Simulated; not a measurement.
Calculated with an electronic-structure code (gas phase, PBE0-D4/def2-TZVP geometries, no zero-point term in ΔE). CCSD(T)/CBS adds triple-zeta CCSD(T) − MP2 to the extrapolated MP2 energy (def2 sets, frozen cores). This one scheme is used for every species. Functionals use def2-TZVPP. Elements past krypton have def2 core potentials. For Nb outer-core shells are correlated without core-valence functions, which leaves a few kJ/mol of doubt a bond. Each species was taken in one conformer, which may not be the lowest.

Consider the redistribution: `C[N](C)[Nb](=[NH])([OH])[F]` + `O[Si]O` → `[NH]=[Nb]([OH])([OH])[F]` + `CN(C)[Si]O`.

`C[N](C)[Nb](=[NH])([OH])[F]`:

Z-matrix (Å, degrees):
```
Nb
N 1 1.749
N 1 1.959 2 104.4
O 1 1.911 2 111.5 3 -117.1
C 1 2.891 2 131.3 3 -2.5
C 1 3.115 2 84.3 3 0.6
F 1 1.897 2 112.2 3 118.7
H 2 1.008 1 171.5 3 -150.0
H 4 0.957 1 131.0 2 -1.4
H 5 1.097 1 125.4 2 84.2
H 5 1.097 1 73.5 2 -176.0
H 5 1.098 1 123.8 2 -76.0
H 6 1.099 1 121.7 2 -104.0
H 6 1.098 1 123.1 2 110.4
H 6 1.089 1 82.2 2 3.2
```

`O[Si]O`:

Cartesian coordinates in Å:
```
O 0.957 -0.625 -0.941
Si 0.304 -0.760 0.560
O -0.704 0.562 0.537
H 0.664 0.112 -1.488
H -1.221 0.712 1.332
```

`[NH]=[Nb]([OH])([OH])[F]`:

Cartesian coordinates in Å:
```
N 0.976 -0.835 -0.714
Nb -0.342 0.194 -0.219
O -1.372 -0.730 1.077
O 0.380 1.768 0.552
F -1.392 0.614 -1.724
H 1.718 -1.426 -1.055
H -1.263 -1.615 1.425
H 1.294 2.031 0.658
```

`CN(C)[Si]O`:

```xyz
12

C     0.608    0.008   -0.945
N    -0.163    0.017    0.271
C     0.224    1.086    1.165
Si   -1.435   -1.028    0.793
O    -1.611   -2.122   -0.437
H     0.296   -0.794   -1.617
H     1.676   -0.133   -0.739
H     0.498    0.953   -1.492
H     1.277    0.998    1.461
H    -0.387    1.053    2.071
H     0.086    2.068    0.696
H    -1.068   -2.105   -1.229
```

CCSD(T)/CBS gives +15.6 kJ/mol.

(1) Another level gave +7.2 kJ/mol. Which?
A. ωB97M-V/def2-TZVPP
B. revPBE-D4/def2-TZVPP
C. CCSD(T)/def2-TZVPP
D. revPBE/def2-TZVPP

Largest T1 diagnostic among the species: 0.021, so the coupled-cluster value is less sure than usual.

## Answers

(1) A. ωB97M-V 7.2, revPBE 2.3, revPBE-D4 -1.9, CCSD(T)/def2-TZVPP 15.3 kJ/mol.

At CCSD(T), def2-SVP lies −6.6 kJ/mol from the extrapolated value and def2-TZVPP −0.3 kJ/mol. Leaving LDA and LC-ωPBE aside and taking each functional with its dispersion term where it has one, the values, not all of them listed here, spread over 12.4 kJ/mol, from revPBE-D4 to B2PLYP. In def2-TZVPP, CCSD(T) changes the Hartree–Fock value by +11.7 kJ/mol (the triples alone add +2.1 kJ/mol) and MP2 changes it by +16.6 kJ/mol.

CCSD(T)/CBS has its own doubt, a few kJ/mol and more with outer-core shells, so smaller differences from it don't rank the levels.

Wall-clock times of runs on species here (5 to 15 atoms): revPBE-D4/def2-TZVPP single point (4 runs), 0.6 to 15 s each on 2 to 4 threads, plus one NVIDIA H100 GPU for one of the runs; PBE0-D4/def2-TZVPP single point (4 runs), 0.6 to 16 s each on 2 to 4 threads, plus one NVIDIA H100 GPU for one of the runs; CCSD(T)/def2-SVP single point (4 runs), 0.4 to 23 s each on 2 to 4 threads, plus one NVIDIA H100 GPU for one of the runs; wB97M-V/def2-TZVPP single point (4 runs), 2.4 to 25 s each on 2 to 4 threads, plus one NVIDIA H100 GPU for one of the runs; PBE0-D4/def2-TZVP relaxation (4 runs), 5.5 to 32 s each on 2 to 4 threads, plus one NVIDIA H100 GPU for one of the runs; PBE0-D4/def2-TZVP vibrational analysis (3 runs), 16 s to 1.7 min each on 2 to 4 threads. The processor was Intel Xeon 6975P-C (where recorded). Some hosts and some GPUs were shared with other jobs. The program was a development build.
